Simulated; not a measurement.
Born–Oppenheimer molecular dynamics of F2GeH2 (5 atoms, charge 0, multiplicity 1). It starts at the highest image of a converged band. Of that band: Neighbouring images differ by up to 1.2 eV, so the band resolves the path poorly. A vibrational analysis at the climbing image gives one clearly imaginary mode, 1367i cm⁻¹: a first-order saddle point.

These are results of RKS B3LYP-D4/def2-mTZVP, not measurements.

```json
{"ensemble": "NVE (velocity Verlet)", "time step": "0.5 fs", "steps asked": "200", "starting velocities drawn for": "300 K", "seed": "11220"}
```

First frame:

```xyz
5
Properties=species:S:1:pos:R:3
Ge -0.254 -0.079 0.341
H 0.989 0.082 1.413
F 1.791 -0.018 0.394
F -0.695 1.339 -0.589
H -0.577 -1.218 -0.670
```

Problem. What does the run give?

Solution. All steps were run.

| Quantity | Value |
| --- | --- |
| steps done | 200 |
| time covered | 100 fs |
| mean temperature over the second half | 2959 K |
| spread of the potential energy over the second half | 142.2 meV per atom |
| mean potential energy of the second half above the start | -206.3 meV per atom |

The conserved energy stayed within 0.39 meV per atom of its start (net change -0.25 meV per atom), so the integration is sound. The kinetic energy rose, since the run started high on the potential surface and went downhill. A run of 0.1 ps of so small a system gives no equilibrium averages. The orbitals stay closed-shell, which can raise the energy where a bond breaks towards radicals; this wasn't checked here.

Problem. What happens to the structure?

Solution. Between its relaxed ends the band would form H2–F3 and break Ge1–H2, Ge1–F3. These pairs go: H2–F3 1.30 → 2.75 Å, Ge1–H2 1.65 → 1.50 Å, Ge1–F3 2.05 → 1.61 Å. In the last frame they stand as before the step (other bonds may differ from the relaxed reactants and products). It ends as one piece, F2GeH2. Pairs count as bonded within 1.25 times the sum of covalent radii (0.12 Å more for H–H). The details hang on the random start.

Problem. How do temperature and energy run in time?

Solution. 
```csv
time (fs),T (K),potential energy less start (eV),conserved less start (meV/atom)
0.0,300,0.000,0.00
3.0,294,0.002,0.01
6.0,370,-0.027,0.05
9.0,836,-0.207,0.10
12.0,2099,-0.697,0.05
15.0,3894,-1.395,-0.23
18.0,4885,-1.780,-0.30
21.0,4823,-1.755,-0.17
24.0,4569,-1.656,-0.12
27.0,4415,-1.597,-0.20
30.0,3792,-1.355,-0.28
33.0,2407,-0.818,-0.07
36.0,1470,-0.454,-0.04
39.0,1624,-0.513,0.06
42.0,3275,-1.154,-0.11
45.0,5325,-1.950,-0.30
48.0,6374,-2.357,-0.33
51.0,5876,-2.163,-0.24
54.0,4311,-1.556,-0.06
57.0,2906,-1.011,0.01
60.0,2067,-0.686,-0.08
63.0,1270,-0.376,0.00
66.0,882,-0.226,0.02
69.0,979,-0.264,-0.09
72.0,1042,-0.287,0.03
75.0,1672,-0.532,0.03
78.0,2951,-1.028,-0.01
81.0,4602,-1.668,-0.07
84.0,6019,-2.219,-0.36
87.0,5945,-2.191,-0.33
90.0,4612,-1.673,-0.29
93.0,2597,-0.892,-0.22
96.0,810,-0.197,0.23
99.0,1920,-0.628,0.03
```

Time of the run: 6.9 min on 1 thread of AMD EPYC 7R43 64-Core Processor (Zen 3), with other jobs on the host, peak memory 0.16 GiB.
